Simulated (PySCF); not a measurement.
In(SbMe3)Me3, C₆H₁₈InSb.
Bonds: In1–Sb2, In1–C15, In1–C19, In1–C23, Sb2–C3, Sb2–C4, Sb2–C5. Hydrogens: H6, H7, H8 on C3; H9, H10, H11 on C4; H12, H13, H14 on C5; H16, H17, H18 on C15; H20, H21, H22 on C19; H24, H25, H26 on C23.

The calculation used PySCF, PBE0-D3(BJ)/def2-SVP geometry optimisation, gas phase, def2 core potentials past Kr.

Problem. How far are the bound atoms from In1?

Solution. 4 atoms: C19 2.185 Å, C15 2.187 Å, C23 2.193 Å, Sb2 3.061 Å. The nearest atom not counted as bound is H16, at 2.76 Å (others tie with it).

Problem. List the angles at In1.

Solution. 
```csv
angle,degrees,distance of the outer atoms (Å)
C15–In1–C19,120.3,3.79
C19–In1–C23,119.1,3.77
C15–In1–C23,117.6,3.75
Sb2–In1–C19,99.0,4.03
Sb2–In1–C15,96.7,3.96
Sb2–In1–C23,91.6,3.82
```

Problem. Describe the arrangement about In1 in numbers.

Solution. Angles from 91.6° to 120.3°; τ4 = (360° − α − β)/141° = 0.86 with α and β the two widest (0 for a square, 1 for a tetrahedron).

Problem. How far are the bound atoms from Sb2?

Solution. 4 atoms: C5 2.153 Å, C4 2.154 Å, C3 2.155 Å, In1 3.061 Å. The nearest atom not counted as bound is H12, at 2.72 Å (others tie with it).

Problem. List the angles at Sb2.

Solution. 
```
     angle  degrees  distance of the outer atoms (Å)
In1–Sb2–C3    127.4                             4.69
In1–Sb2–C4    117.3                             4.48
In1–Sb2–C5    113.8                             4.40
 C3–Sb2–C5     97.7                             3.25
 C3–Sb2–C4     97.7                             3.24
 C4–Sb2–C5     97.5                             3.24
```

Problem. Describe the arrangement about Sb2 in numbers.

Solution. Angles from 97.5° to 127.4°; τ4 = (360° − α − β)/141° = 0.82 with α and β the two widest (0 for a square, 1 for a tetrahedron).

Problem. What are the other bond lengths?

Solution. C3–H6 and 8 like bonds 1.099 Å; C15–H16 and 8 like bonds 1.101 Å.

Point group: near Cs, missed by 0.27 Å at most; the miss may be what the optimiser left on a soft mode. Charge 0, singlet. No PBE0-D3(BJ)/def2-SVP frequencies stand behind this structure, so it isn't proved a minimum.

Hardware: Arm Neoverse V2, one thread, no GPU, on a shared host. Cost: 20 min, 1.2 GiB resident at most. This is the geometry optimisation.
